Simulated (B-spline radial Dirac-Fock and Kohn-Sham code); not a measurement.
## Internal conversion coefficients of Am at 1670 keV

Z = 95 (americium), transition energy 1670 keV. Model: a Dirac-Hartree-Slater potential of the neutral atom with a Latter tail (no hole, which puts coefficients of high multipoles low close above an edge), finite nucleus with surface currents. Program: a radial atomic solver. Subshells that would emit electrons below 1 keV are left out, and so is internal pair formation.

```
subshell  electron energy (keV)        E4        E5        M1        M3        M5
       K                1545.02    0.0140    0.0225    0.0101    0.0367    0.0786
      L1                1646.19   0.00288   0.00516   0.00174   0.00729    0.0186
      L2                1647.05   0.00165   0.00377  0.000218   0.00137   0.00515
      L3                1651.49  0.000106  0.000266  8.24e-06  0.000137   0.00153
      M1                1663.87  0.000715   0.00131  0.000417   0.00179   0.00472
      M2                1664.26  0.000458   0.00106  5.90e-05  0.000378   0.00145
      M3                1665.30  3.10e-05  7.92e-05  2.33e-06  4.08e-05  0.000471
      M4                1665.90  7.00e-07  3.45e-06  1.39e-08  6.51e-07  1.03e-05
      M5                1666.11  1.84e-07  4.68e-07  2.74e-08  7.17e-08  1.56e-06
      N1                1668.38  0.000200  0.000367  0.000116  0.000500   0.00133
      N2                1668.56  0.000128  0.000295  1.64e-05  0.000105  0.000405
      N3                1668.84  8.67e-06  2.23e-05  6.46e-07  1.15e-05  0.000133
      N4                1669.12  2.25e-07  1.11e-06  4.44e-09  2.09e-07  3.32e-06
      N5                1669.17  5.85e-08  1.50e-07  8.67e-09  2.28e-08  5.04e-07
      N6                1669.54  6.66e-11  2.38e-10  4.52e-12  2.81e-11  1.26e-09
      N7                1669.55  7.91e-11  1.55e-10  2.11e-11  3.97e-11  1.55e-10
   total                           0.0203    0.0350    0.0127    0.0485     0.113
```

Task: For a pure E5 transition, what fraction of decays emits a photon?

Result: 1/(1 + α) = 0.966 with the total α = 0.0350; the total includes the outer subshells that are not listed, and pair formation is not counted.

Values without a named source are computed, but for edge energies of neutral atoms, which are taken from tables.
